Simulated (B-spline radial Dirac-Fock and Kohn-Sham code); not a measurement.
**Neutral flerovium: differential elastic cross section for electrons at 84.9 keV**

Calculated with a radial atomic solver, using relativistic (Dirac) partial waves in the static field of the Dirac-Fock atom with Furness-McCarthy exchange, without polarisation or absorption potentials.

The run's input, task.json:

```json
{"items": [{
  "Z": 114,
  "q": 0,
  "cfg": [[1, 0, 2], [2, 0, 2], [2, 1, 6], [3, 0, 2], [3, 1, 6], [3, 2, 10], [4, 0, 2], [4, 1, 6], [4, 2, 10], [4, 3, 14], [5, 0, 2], [5, 1, 6], [5, 2, 10], [5, 3, 14], [6, 0, 2], [6, 1, 6], [6, 2, 10], [7, 0, 2], [7, 1, 2]],
  "A": 290,
  "rrms": 6.1036,
  "do": "elastic",
  "energies": [[84900.0, 0]],
  "theta": [5, 10, 15, 20, 25, 30, 35, 40, 45, 50, 55, 60, 65, 70, 75, 80, 85, 90, 95, 100, 105, 110, 115, 120, 125, 130, 135, 140, 145, 150, 155, 160, 165, 170, 175]
}]}
```

Launch: `python xray2_run.py task.json out`

| θ (°) | dσ/dΩ (a₀²/sr) | Sherman function |
| --- | --- | --- |
| 5 | 4.55 | 0.001 |
| 10 | 0.517 | 0.001 |
| 15 | 0.140 | -0.003 |
| 20 | 0.0565 | -0.010 |
| 25 | 0.0268 | -0.016 |
| 30 | 0.0141 | -0.013 |
| 35 | 0.00803 | 0.007 |
| 40 | 0.00488 | 0.045 |
| 45 | 0.00314 | 0.102 |
| 50 | 0.00214 | 0.168 |
| 55 | 0.00154 | 0.228 |
| 60 | 0.00117 | 0.264 |
| 65 | 0.000933 | 0.261 |
| 70 | 0.000780 | 0.216 |
| 75 | 0.000677 | 0.131 |
| 80 | 0.000607 | 0.017 |
| 85 | 0.000557 | -0.112 |
| 90 | 0.000521 | -0.246 |
| 95 | 0.000495 | -0.373 |
| 100 | 0.000477 | -0.485 |
| 105 | 0.000464 | -0.578 |
| 110 | 0.000455 | -0.649 |
| 115 | 0.000449 | -0.697 |
| 120 | 0.000445 | -0.722 |
| 125 | 0.000444 | -0.725 |
| 130 | 0.000444 | -0.709 |
| 135 | 0.000445 | -0.677 |
| 140 | 0.000447 | -0.631 |
| 145 | 0.000450 | -0.573 |
| 150 | 0.000453 | -0.505 |
| 155 | 0.000455 | -0.431 |
| 160 | 0.000458 | -0.351 |
| 165 | 0.000460 | -0.266 |
| 170 | 0.000461 | -0.179 |
| 175 | 0.000462 | -0.090 |

The total elastic cross section is 1.33 a₀², the first transport cross section 0.0121 a₀² and the second, weighted with (3/2) sin²θ, 0.0234 a₀². The mean deflection is ⟨1 − cos θ⟩ = 0.00910, and 0.22 % of the collisions scatter beyond 90°.

On this grid of angles the cross section has a minimum near 125°.

Phase shifts modulo π (rad) for κ = −1 to −5: -0.086, 1.235, 0.378, -0.173, -0.568.
